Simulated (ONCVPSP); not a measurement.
**Pseudopotential generation for polonium: ONCV, PBE, fully relativistic.**

```json
{
  "Element": "polonium (Po)",
  "Generator": "ONCVPSP 4.0.1",
  "Type": "optimised norm-conserving Vanderbilt (ONCV)",
  "Functional": "PBE",
  "Relativity": "fully relativistic",
  "Frozen core": "[Xe] 4f14",
  "Valence charge": "16",
  "Reference configuration": "5d10 6s2 6p4",
  "Partial waves": "6s: rc 1.90 bohr, ncon 4, nbas 8, qcut 3.3 1/bohr, local; 6p: rc 2.40 bohr, ncon 3, nbas 6, qcut 3.2 1/bohr, 3 projectors, debl 3.9 Ha; 5d: rc 1.90 bohr, ncon 4, nbas 8, qcut 8.9 1/bohr, 3 projectors, debl 0.4 Ha",
  "Local potential": "the s channel",
  "Core correction": "Teter function, fcfact 3.75, rcfact 2"
}
```

Open shells are filled in proportion to 2j + 1.

In the d channel the program set the typed energies aside and used -1.163, 0.250, 0.650 Ha (j = l + 1/2; the other j can differ).

* Cutoffs needed: 27 Ha and 46 Ha (the cutoffs (Ha) at which the residual kinetic energy of the hardest occupied pseudo-wave falls to 1 and 0.1 mHa per electron)
* Ghost test: no bound ghost flagged; no localised positive-energy state flagged
* Largest excitation error: -346 meV (all-electron minus pseudo) for 5d10 6s2 6p1, out of 4 test configurations
* rms error of d²Exc/dni dnj: 6.28 mHa without and 1.28 mHa with the model core

Run time: the ONCVPSP run behind this needed 9.6 s (wall time) on one thread (processor not recorded).
